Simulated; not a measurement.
A set of 12 reactions (group exchange), with CCSD(T)/CBS values in kJ/mol:

```csv
reaction,ΔE
`F[SiH2][AlH2]` + `OBC(F)S` → `OB[SiH](F)[AlH2]` + `FCS`,32.2
`CC(C)F` + `CO[SiH](C)Cl` → `CC[SiH](Cl)OC` + `CCF`,26.4
`CC#C[O][GeH3]` + `CB[SiH2]O` → `O[SiH2][BH][GeH3]` + `CC#COC`,122.8
`FC(Cl)CBr` + `C[SiH2]F` → `C[Si@H](F)[C@@H](F)Cl` + `CBr`,-11.8
`CO[Si](N)(F)F` + `NCC[SiH2]N` → `N[SiH2]C[Si](N)(F)F` + `COCN`,91.1
`[NH2][GaH][SiH2][SiH3]` + `C=COC=O` → `C=CO[SiH2][SiH3]` + `[NH2][GaH][CH]=O`,-3.9
`OC1([SeH])CC1` + `N[SiH2][SiH3]` → `N[SiH2][SiH2][SeH]` + `OC1CC1`,-99.8
`F[CH2][Al]1[CH2][CH]1F` + `CCCO[SiH3]` → `F[CH]1[CH2][Al]1[SiH3]` + `CCCOCF`,76.9
`[NH2][AlH][SiH2]O` + `OC(F)F` → `O[SiH2]C(O)(F)F` + `[NH2][AlH2]`,16.2
`N#C[Si](Cl)(Cl)Cl` + `CC` → `CCC#N` + `Cl[SiH](Cl)Cl`,27.5
`CSBCl` + `CSBO` → `CSB(C)O` + `SBCl`,-57.2
`C=C(C)[SeH]` + `O[SiH]1CN1` → `O[Si]1([SeH])CN1` + `C=CC`,-94.5
```

Gas-phase electronic energies from the program, PBE0-D4/def2-TZVP geometries. CBS: MP2 limit from def2 TZ/QZ plus the TZ coupled-cluster correction, frozen cores. This one scheme is used for every species. DFT in def2-TZVPP. B3LYP here is the variant with VWN-RPA as its local correlation; programs differ in this. For Br, Ga, Ge, Se outer-core shells are correlated without core-valence functions, which leaves a few kJ/mol of doubt a bond. Scalar relativity is left out up to krypton. Each species was taken in one conformer, which may not be the lowest.

Task: Give the mean, mean absolute and largest difference (level minus CCSD(T)/CBS, kJ/mol) for: PBE-D4, r2SCAN-D4, ωB97X-V, B2PLYP, PBE, B3LYP, HF/def2-TZVPP, MP2/def2-TZVPP, SCS-MP2/def2-TZVPP, CCSD/def2-TZVPP, CCSD(T)/def2-TZVPP, HF/def2-QZVPP, SCS-MP2/def2-QZVPP, MP2/CBS(def2). (Estimate.)

Result: The calculation gave: 
```tsv
level	mean	mean absolute	largest
PBE-D4	-2.6	9.6	23.5
r2SCAN-D4	-1.0	4.5	14.6
ωB97X-V	-1.4	3.3	-9.3
B2PLYP	0.9	2.0	6.7
PBE	-2.1	9.7	23.0
B3LYP	-0.5	2.5	-6.4
HF/def2-TZVPP	-0.1	6.4	17.9
MP2/def2-TZVPP	3.0	3.9	12.3
SCS-MP2/def2-TZVPP	2.7	4.7	10.2
CCSD/def2-TZVPP	0.2	1.9	3.6
CCSD(T)/def2-TZVPP	0.5	2.6	-6.7
HF/def2-QZVPP	0.3	7.2	21.0
SCS-MP2/def2-QZVPP	2.6	5.2	11.6
MP2/CBS(def2)	2.6	3.9	12.4
```

The largest T1 diagnostic in the set is 0.016, for `[NH2][GaH][CH]=O` (customary mark 0.02).

CCSD(T)/CBS is a level of theory with its own doubt, and the functionals carry their triple-zeta basis error, so these figures describe this set and don't rank the functionals.

Wall-clock times of runs on species here (5 to 15 atoms): PBE-D4/def2-TZVPP single point (48 runs), 0.75 to 16 s each on 2 to 4 threads, plus one NVIDIA H100 GPU for 3 of the runs; wB97X-V/def2-TZVPP single point (48 runs), 2.4 to 15 s each on 2 to 4 threads, plus one NVIDIA H100 GPU for 3 of the runs; PBE0-D4/def2-TZVP relaxation (48 runs), 2.7 to 82 s each on 2 to 4 threads, plus one NVIDIA H100 GPU for 3 of the runs; PBE0-D4/def2-TZVP vibrational analysis (30 runs), 20 s to 3.8 min each on 2 to 4 threads. They ran on various AMD EPYC, Arm Neoverse and Intel Xeon processors (where recorded). Some hosts and some GPUs were shared, and the program was a development build.
